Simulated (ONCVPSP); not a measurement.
Building the ONCV potential for plutonium (LDA (Perdew-Zunger), fully relativistic).

- Element: plutonium
- Generator: ONCVPSP 4.0.1
- Type: optimised norm-conserving Vanderbilt (ONCV)
- Functional: LDA (Perdew-Zunger)
- Relativity: fully relativistic
- Frozen core: [Xe] 4f14 5d10
- Valence charge: 16
- Reference configuration: 5f6 6s2 6p6 7s1 (charge +1)
- Partial waves: 6s+7s: rc 2.65 bohr, ncon 3, nbas 6, qcut 5.4 1/bohr, 3 projectors, debl 3.5 Ha; 6p: rc 1.95 bohr, ncon 4, nbas 7, qcut 4.1 1/bohr, 1 projector; d scattering state at 0.26 Ha: rc 2.00 bohr, ncon 4, nbas 8, qcut 4.6 1/bohr, 2 projectors, debl 2.6 Ha; 5f: rc 1.80 bohr, ncon 3, nbas 8, qcut 8.9 1/bohr, local
- Local potential: the f channel
- Core correction: Teter function, fcfact 3.5, rcfact 1.35

Open shells are filled in proportion to 2j + 1.

In the d channel the program set the typed energies aside and used 0.050, 2.650 Ha (j = l + 1/2; the other j can differ).

* Cutoffs needed: 33 Ha and 39 Ha (the cutoffs (Ha) at which the residual kinetic energy of the hardest occupied pseudo-wave falls to 1 and 0.1 mHa per electron)
* Ghost test: ghosts flagged at negative energy: p3/2 at -37.2 eV, p1/2 at -15.1 eV; GHOST(+) flagged for s at 1.50 eV, d5/2 at 123.9 eV, d3/2 at 131.4 eV; a true bound ghost makes a file unfit for plane-wave use
* Configuration tests: 2 of 4 tests not solved or not reliable
* rms error of d²Exc/dni dnj: 7.84 mHa without and 3.99 mHa with the model core

The ONCVPSP run behind this took 7.2 s of wall time on one thread (processor not recorded).
